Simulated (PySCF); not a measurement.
Isomers of C5H7NSSi.

All values: PBE0/def2-SVPD (PySCF) at GFN2-xTB geometries, gas phase, one conformer each. Core orbitals are frozen in the response; Δα² is half the sum of the squared differences of the principal polarisabilities.

Task: Rank by dipole moment, highest first.
A. `[N:1]#[C:2][Si@@H:3]1[CH:4]=[CH:5][CH2:6][CH2:7][S:8]1` with C2–Si3–C4–C5 -113°, C4–C5–C6–C7 29°, C5–C6–C7–S8 -69°, C6–C7–S8–Si3 64°
B. `[SH:1][SiH2:2][c:3]1[cH:4][cH:5][cH:6][cH:7][n:8]1` with H–S1–Si2–C3 0°, S1–Si2–C3–C4 180°
C. `[CH3:1][S:2][SiH2:3][CH2:4][C:5]#[C:6][C:7]#[N:8]` with C1–S2–Si3–C4 180°, S2–Si3–C4–C5 180°
D. `[H]/N=C\C#C[C@@H]1CS[SiH2]1`
E. `[N:1]#[C:2][CH2:3][C@H:4]1[SiH2:5][CH:6]=[CH:7][S:8]1` with C2–C3–C4–Si5 64°
F. `[CH2:1]=[CH:2][SiH2:3][c:4]1[cH:5][cH:6][s:7][n:8]1` with C1–C2–Si3–C4 -17°, C2–Si3–C4–C5 -107°

Result: C (5.44 D), A (4.74 D), B (4.31 D), E (3.38 D), D (2.39 D), F (2.03 D).

Task: Rank by HOMO–LUMO gap, highest first.
A. `[N:1]#[C:2][CH2:3][C@H:4]1[SiH2:5][CH:6]=[CH:7][S:8]1` with C2–C3–C4–Si5 64°
B. `[CH3:1][S:2][SiH2:3][CH2:4][C:5]#[C:6][C:7]#[N:8]` with C1–S2–Si3–C4 180°, S2–Si3–C4–C5 180°
C. `[N:1]#[C:2][Si@@H:3]1[CH:4]=[CH:5][CH2:6][CH2:7][S:8]1` with C2–Si3–C4–C5 -113°, C4–C5–C6–C7 29°, C5–C6–C7–S8 -69°, C6–C7–S8–Si3 64°
D. `[CH3:1][C:2](=[C:3]=[S:4])[CH2:5][SiH2:6][C:7]#[N:8]` with C1–C2–C5–Si6 -85°, C2–C5–Si6–C7 175°
E. `[CH2:1]=[CH:2][SiH2:3][c:4]1[cH:5][cH:6][s:7][n:8]1` with C1–C2–Si3–C4 -17°, C2–Si3–C4–C5 -107°
F. `[H]/N=C\C#C[C@@H]1CS[SiH2]1`

Result: E (6.41 eV), C (6.20 eV), B (6.08 eV), A (5.88 eV), F (5.74 eV), D (3.97 eV).

All values together:

```json
{"SMILES": "CS[SiH2]CC#CC#N", "μ (D)": "5.44", "HOMO (eV)": "-7.28", "LUMO (eV)": "-1.21", "α (Å³)": "17.62", "Δα (Å³)": "15.43"}
{"SMILES": "N#CC[C@H]1[SiH2]C=CS1", "μ (D)": "3.38", "HOMO (eV)": "-6.66", "LUMO (eV)": "-0.78", "α (Å³)": "15.31", "Δα (Å³)": "6.14"}
{"SMILES": "[H]/N=C\\C#C[C@@H]1CS[SiH2]1", "μ (D)": "2.39", "HOMO (eV)": "-7.14", "LUMO (eV)": "-1.40", "α (Å³)": "17.19", "Δα (Å³)": "11.12"}
{"SMILES": "C=C[SiH2]c1ccsn1", "μ (D)": "2.03", "HOMO (eV)": "-7.64", "LUMO (eV)": "-1.24", "α (Å³)": "15.83", "Δα (Å³)": "6.11"}
{"SMILES": "CC(=C=S)C[SiH2]C#N", "μ (D)": "3.41", "HOMO (eV)": "-6.37", "LUMO (eV)": "-2.41", "α (Å³)": "17.10", "Δα (Å³)": "10.63"}
{"SMILES": "S[SiH2]c1ccccn1", "μ (D)": "4.31", "HOMO (eV)": "-6.99", "LUMO (eV)": "-1.32", "α (Å³)": "16.31", "Δα (Å³)": "8.82"}
{"SMILES": "N#C[Si@@H]1C=CCCS1", "μ (D)": "4.74", "HOMO (eV)": "-7.30", "LUMO (eV)": "-1.10", "α (Å³)": "15.20", "Δα (Å³)": "4.60"}
```

Conformers: `[CH3:1][S:2][SiH2:3][CH2:4][C:5]#[C:6][C:7]#[N:8]` with C1–S2–Si3–C4 180°, S2–Si3–C4–C5 180°; `[N:1]#[C:2][CH2:3][C@H:4]1[SiH2:5][CH:6]=[CH:7][S:8]1` with C2–C3–C4–Si5 64°; `[CH2:1]=[CH:2][SiH2:3][c:4]1[cH:5][cH:6][s:7][n:8]1` with C1–C2–Si3–C4 -17°, C2–Si3–C4–C5 -107°; `[CH3:1][C:2](=[C:3]=[S:4])[CH2:5][SiH2:6][C:7]#[N:8]` with C1–C2–C5–Si6 -85°, C2–C5–Si6–C7 175°; `[SH:1][SiH2:2][c:3]1[cH:4][cH:5][cH:6][cH:7][n:8]1` with H–S1–Si2–C3 0°, S1–Si2–C3–C4 180°; `[N:1]#[C:2][Si@@H:3]1[CH:4]=[CH:5][CH2:6][CH2:7][S:8]1` with C2–Si3–C4–C5 -113°, C4–C5–C6–C7 29°, C5–C6–C7–S8 -69°, C6–C7–S8–Si3 64°.

Run times: 7 timed runs behind this (TDDFT PBE0/def2-SVPD; inputs of 15 atoms) took 51 s to 1.7 min of wall time each (median 88 s), on one thread of Arm Neoverse N1 or Arm Neoverse V1. The hosts were shared with other jobs.
